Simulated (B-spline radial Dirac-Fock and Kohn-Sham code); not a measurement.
Neutral radon: differential elastic cross section for electrons at 13 keV

Method: relativistic (Dirac) partial waves in the static field of the Dirac-Fock atom with Furness-McCarthy exchange, without polarisation or absorption potentials. Computed with a B-spline atomic structure program.

Input file task.json (cfg lists n, l and occupation; rrms is the nuclear radius in fm):

```json
{"items": [{
  "Z": 86,
  "q": 0,
  "cfg": [[1, 0, 2], [2, 0, 2], [2, 1, 6], [3, 0, 2], [3, 1, 6], [3, 2, 10], [4, 0, 2], [4, 1, 6], [4, 2, 10], [4, 3, 14], [5, 0, 2], [5, 1, 6], [5, 2, 10], [6, 0, 2], [6, 1, 6]],
  "A": 222,
  "rrms": 5.6915,
  "do": "elastic",
  "energies": [[13000.0, 0]],
  "theta": [0, 0.5, 1, 2, 4, 8, 12, 16, 24, 32, 45, 60, 75, 90, 105, 120, 135, 150, 165, 180]
}]}
```

Command: `python xray2_run.py task.json out`

```csv
θ (°),dσ/dΩ (a₀²/sr),Sherman function
0,400,0.000
0.5,374,0.000
1,309,0.000
2,163,0.000
4,38.0,0.000
8,5.35,0.001
12,1.62,0.002
16,0.688,0.004
24,0.212,-0.001
32,0.0966,-0.019
45,0.0376,-0.025
60,0.0167,0.072
75,0.00863,0.179
90,0.00530,0.089
105,0.00446,-0.187
120,0.00508,-0.326
135,0.00640,-0.285
150,0.00779,-0.189
165,0.00879,-0.091
180,0.00916,0.000
```

The total elastic cross section is 3.15 a₀², the first transport cross section 0.125 a₀² and the second, weighted with (3/2) sin²θ, 0.201 a₀². The mean deflection is ⟨1 − cos θ⟩ = 0.0396, and 1.2 % of the collisions scatter beyond 90°.

On this grid of angles the cross section has a minimum near 105°.
